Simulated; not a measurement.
# Molecular dynamics of ClH₅Sn

Input file:

```yaml
crystal:
  periodic: [false, false, false]
  atoms:
    - { symbol: Sn, position_ang: [-0.238777, 0.0, -0.2011] }
    - { symbol: Cl, position_ang: [-0.012978, 0.0, 2.695287] }
    - { symbol: H, position_ang: [1.444909, 0.0, 0.031799] }
    - { symbol: H, position_ang: [-0.778373, 1.444602, -0.931497] }
    - { symbol: H, position_ang: [-0.778374, -1.444602, -0.931497] }
    - { symbol: H, position_ang: [-1.854634, -1.0e-06, 0.928133] }
    - { symbol: H, position_ang: [-1.337574, 0.0, 1.726676] }
basis:
  gaussian: { orbitals: def2-mTZVP }
hamiltonian:
  xc: pbe0
md:
  timestep: 0.5
  n_steps: 200
  ensemble: nve
  temperature: 300.0
  initial_velocities: maxwell_boltzmann
  seed: 11798
```

Launched with:

```bash
$ dft run input.yaml --threads 1 --pin off --max-ram 2048MiB --backend cpu --events-out ev --progress --plain --runs-dir out
```

It starts at the highest image of a converged band. Of that band: A vibrational analysis at the climbing image gives 2 clearly imaginary modes (1080i, 145i cm⁻¹): a point of higher order. A lower path may pass nearby, or the ends, which weren't checked, may share the extra mode.

Output, in part (one step line in 7, the closing report, with atoms numbered from 0):

```
md step     0: t =     0.00 fs  T =   300.0 K  F+E_penalty+E_count = -18429.27751035 eV  E_kin = 0.193890 eV  conserved = -18429.08362035 eV  (26 SCF iters)
md step     7: t =     3.50 fs  T =   179.4 K  F+E_penalty+E_count = -18429.19893182 eV  E_kin = 0.115916 eV  conserved = -18429.08301613 eV  (30 SCF iters)
md step    14: t =     7.00 fs  T =   224.5 K  F+E_penalty+E_count = -18429.22834048 eV  E_kin = 0.145096 eV  conserved = -18429.08324423 eV  (31 SCF iters)
md step    21: t =    10.50 fs  T =   325.9 K  F+E_penalty+E_count = -18429.29381412 eV  E_kin = 0.210616 eV  conserved = -18429.08319802 eV  (30 SCF iters)
md step    28: t =    14.00 fs  T =   595.5 K  F+E_penalty+E_count = -18429.46792257 eV  E_kin = 0.384889 eV  conserved = -18429.08303312 eV  (30 SCF iters)
md step    35: t =    17.50 fs  T =  1098.5 K  F+E_penalty+E_count = -18429.79360099 eV  E_kin = 0.709951 eV  conserved = -18429.08364958 eV  (30 SCF iters)
md step    42: t =    21.00 fs  T =  1371.6 K  F+E_penalty+E_count = -18429.96957550 eV  E_kin = 0.886452 eV  conserved = -18429.08312328 eV  (29 SCF iters)
md step    49: t =    24.50 fs  T =  1740.5 K  F+E_penalty+E_count = -18430.20844911 eV  E_kin = 1.124895 eV  conserved = -18429.08355396 eV  (29 SCF iters)
md step    56: t =    28.00 fs  T =  1904.4 K  F+E_penalty+E_count = -18430.31407348 eV  E_kin = 1.230832 eV  conserved = -18429.08324161 eV  (29 SCF iters)
md step    63: t =    31.50 fs  T =  2094.5 K  F+E_penalty+E_count = -18430.43698232 eV  E_kin = 1.353667 eV  conserved = -18429.08331555 eV  (29 SCF iters)
md step    70: t =    35.00 fs  T =  2262.2 K  F+E_penalty+E_count = -18430.54548798 eV  E_kin = 1.462070 eV  conserved = -18429.08341777 eV  (28 SCF iters)
md step    77: t =    38.50 fs  T =  2353.5 K  F+E_penalty+E_count = -18430.60415554 eV  E_kin = 1.521090 eV  conserved = -18429.08306582 eV  (29 SCF iters)
md step    84: t =    42.00 fs  T =  2626.9 K  F+E_penalty+E_count = -18430.78130453 eV  E_kin = 1.697758 eV  conserved = -18429.08354702 eV  (29 SCF iters)
md step    91: t =    45.50 fs  T =  2725.0 K  F+E_penalty+E_count = -18430.84428907 eV  E_kin = 1.761190 eV  conserved = -18429.08309892 eV  (28 SCF iters)
md step    98: t =    49.00 fs  T =  2962.7 K  F+E_penalty+E_count = -18430.99828001 eV  E_kin = 1.914809 eV  conserved = -18429.08347060 eV  (28 SCF iters)
md step   105: t =    52.50 fs  T =  3089.9 K  F+E_penalty+E_count = -18431.08036421 eV  E_kin = 1.997001 eV  conserved = -18429.08336289 eV  (27 SCF iters)
md step   112: t =    56.00 fs  T =  3122.5 K  F+E_penalty+E_count = -18431.10139210 eV  E_kin = 2.018079 eV  conserved = -18429.08331266 eV  (27 SCF iters)
md step   119: t =    59.50 fs  T =  3099.5 K  F+E_penalty+E_count = -18431.08692070 eV  E_kin = 2.003185 eV  conserved = -18429.08373573 eV  (27 SCF iters)
md step   126: t =    63.00 fs  T =  2703.5 K  F+E_penalty+E_count = -18430.83052316 eV  E_kin = 1.747268 eV  conserved = -18429.08325556 eV  (27 SCF iters)
md step   133: t =    66.50 fs  T =  2314.9 K  F+E_penalty+E_count = -18430.57964822 eV  E_kin = 1.496098 eV  conserved = -18429.08354984 eV  (27 SCF iters)
md step   140: t =    70.00 fs  T =  1856.1 K  F+E_penalty+E_count = -18430.28269003 eV  E_kin = 1.199625 eV  conserved = -18429.08306473 eV  (27 SCF iters)
md step   147: t =    73.50 fs  T =  1735.6 K  F+E_penalty+E_count = -18430.20470758 eV  E_kin = 1.121742 eV  conserved = -18429.08296551 eV  (27 SCF iters)
md step   154: t =    77.00 fs  T =  2079.0 K  F+E_penalty+E_count = -18430.42713253 eV  E_kin = 1.343670 eV  conserved = -18429.08346258 eV  (27 SCF iters)
md step   161: t =    80.50 fs  T =  2461.6 K  F+E_penalty+E_count = -18430.67413363 eV  E_kin = 1.590932 eV  conserved = -18429.08320159 eV  (27 SCF iters)
md step   168: t =    84.00 fs  T =  2969.9 K  F+E_penalty+E_count = -18431.00321705 eV  E_kin = 1.919444 eV  conserved = -18429.08377257 eV  (27 SCF iters)
md step   175: t =    87.50 fs  T =  3166.8 K  F+E_penalty+E_count = -18431.13009451 eV  E_kin = 2.046677 eV  conserved = -18429.08341785 eV  (28 SCF iters)
md step   182: t =    91.00 fs  T =  3214.3 K  F+E_penalty+E_count = -18431.16078228 eV  E_kin = 2.077377 eV  conserved = -18429.08340550 eV  (27 SCF iters)
md step   189: t =    94.50 fs  T =  3152.7 K  F+E_penalty+E_count = -18431.12115943 eV  E_kin = 2.037599 eV  conserved = -18429.08356086 eV  (28 SCF iters)
md step   196: t =    98.00 fs  T =  2879.8 K  F+E_penalty+E_count = -18430.94428444 eV  E_kin = 1.861226 eV  conserved = -18429.08305838 eV  (28 SCF iters)
md step   200: t =   100.00 fs  T =  2795.2 K  F+E_penalty+E_count = -18430.88985453 eV  E_kin = 1.806528 eV  conserved = -18429.08332696 eV  (24 SCF iters)
Total energy: -18430.88990353 eV, -677.3227110489 hartree
Atom 0 at    -0.181478    -0.000247    -0.123240 Å, force    -0.598209     0.010667     2.360156 eV/Å
Atom 1 at     0.269745     0.004949     2.473937 Å, force    -0.308964    -0.090868    -2.068235 eV/Å
Atom 2 at     1.253405    -0.318338    -0.869414 Å, force     0.814954    -0.180957    -0.304839 eV/Å
Atom 3 at    -0.660628     1.632870    -0.289955 Å, force    -0.127839    -0.240978    -0.084976 eV/Å
Atom 4 at    -1.315294    -1.295254    -0.359190 Å, force     0.220003     0.502137     0.097845 eV/Å
Atom 5 at    -9.922903    -0.063344     0.238206 Å, force     0.131535    -0.008605     0.109940 eV/Å
Atom 6 at    -9.349576    -0.100893     0.719132 Å, force    -0.131481     0.008605    -0.109892 eV/Å
Dipole moment:    -0.157262    -0.001555    -0.898568 e Å
```

All steps were run. The conserved energy stayed within 0.12 meV per atom of its start (net change 0.042 meV per atom), so the integration is sound. The kinetic energy rose, since the run started high on the potential surface and went downhill. It ends in pieces (ClH3Sn + H2), so much of that is their flight and rotation, not heat. A run of 0.1 ps of so small a system gives no equilibrium averages. The orbitals stay closed-shell, which can raise the energy where a bond breaks towards radicals; this wasn't checked here.

Between its relaxed ends the band would form Sn1–H6, Cl2–H7 and break Sn1–Cl2, H6–H7. These pairs go: Sn1–H6 1.97 → 9.75 Å, Cl2–H7 1.64 → 9.78 Å, Sn1–Cl2 2.91 → 2.64 Å, H6–H7 0.95 → 0.75 Å. In the last frame they stand as before the step (other bonds may differ from the relaxed reactants and products). It ends as ClH3Sn + H2. Pairs count as bonded within 1.25 times the sum of covalent radii (0.12 Å more for H–H).

Last frame:

```xyz
7
Properties=species:S:1:pos:R:3
Sn -0.181 0.000 -0.123
Cl 0.270 0.005 2.474
H 1.253 -0.318 -0.869
H -0.661 1.633 -0.290
H -1.315 -1.295 -0.359
H -9.923 -0.063 0.238
H -9.350 -0.101 0.719
```

Time of the run: 9.6 min on 1 thread of Arm Neoverse V1 (shared host), peak memory 0.14 GiB.
